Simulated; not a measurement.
CH4N2, SMILES `N[C]N` (charge 0, multiplicity 3): the triplet of diaminocarbene, whose ground state is a singlet.

Cartesian coordinates (Å):
```xyz
7

N      1.1678     0.2669     0.4737
C     -0.0051    -0.4535     0.4687
N     -1.1650    -0.0165    -0.1301
H      1.7283     0.1355     1.3017
H      1.7414     0.1925    -0.3636
H     -1.7354    -0.7555    -0.5115
H     -1.7320     0.6306     0.4133
```
Charge 0, spin multiplicity 3.

Problem. Give the CASSCF energy and the corrected energy for frozen-core SC-NEVPT2@CASSCF(2e,2o)/cc-pVTZ // PBE0-D3(BJ)/def2-TZVP.

Solution. 
| Item | Value |
|---|---|
| CASSCF energy | -149.0436 Ha |
| corrected energy | -149.5877 Ha |
